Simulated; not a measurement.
Results of the Gaussian-basis code of the program.

A structure relaxed at PBE0-D4/def2-TZVP, charge 0, multiplicity 1:

```json
{"atom": "Si1", "x (Å)": "-1.163", "y (Å)": "-0.283", "z (Å)": "-0.847"}
{"atom": "C2", "x (Å)": "0.652", "y (Å)": "-0.042", "z (Å)": "-0.471"}
{"atom": "Al3", "x (Å)": "1.039", "y (Å)": "0.227", "z (Å)": "1.406"}
{"atom": "Cl4", "x (Å)": "0.818", "y (Å)": "2.164", "z (Å)": "2.191"}
{"atom": "H5", "x (Å)": "-1.930", "y (Å)": "0.937", "z (Å)": "-0.479"}
{"atom": "H6", "x (Å)": "-1.405", "y (Å)": "-0.577", "z (Å)": "-2.286"}
{"atom": "H7", "x (Å)": "-1.703", "y (Å)": "-1.420", "z (Å)": "-0.049"}
{"atom": "H8", "x (Å)": "1.198", "y (Å)": "-0.924", "z (Å)": "-0.825"}
{"atom": "H9", "x (Å)": "1.001", "y (Å)": "0.828", "z (Å)": "-1.040"}
{"atom": "H10", "x (Å)": "1.494", "y (Å)": "-0.909", "z (Å)": "2.399"}
```

(1) Give its formula and SMILES.

(2) Summarise the bond lengths by kind.

## Answers

(1) CH6AlClSi, `[SiH3][CH2][AlH][Cl]`.

(2) 1 × C–Si 1.869 Å; 3 × H–Si 1.488 to 1.491 Å; 1 × Al–C 1.935 Å; 2 × C–H 1.096 Å; 1 × Al–Cl 2.101 Å; 1 × Al–H 1.577 Å.

Wall times of runs on this molecule (10 atoms): PBE0-D4/def2-TZVP relaxation, 1.9 min; PBE0-D4/def2-TZVP vibrational analysis, 5.2 min. They ran on 2 threads of Intel Xeon Platinum 8259CL. The hosts were shared with other jobs. The program was a development build.
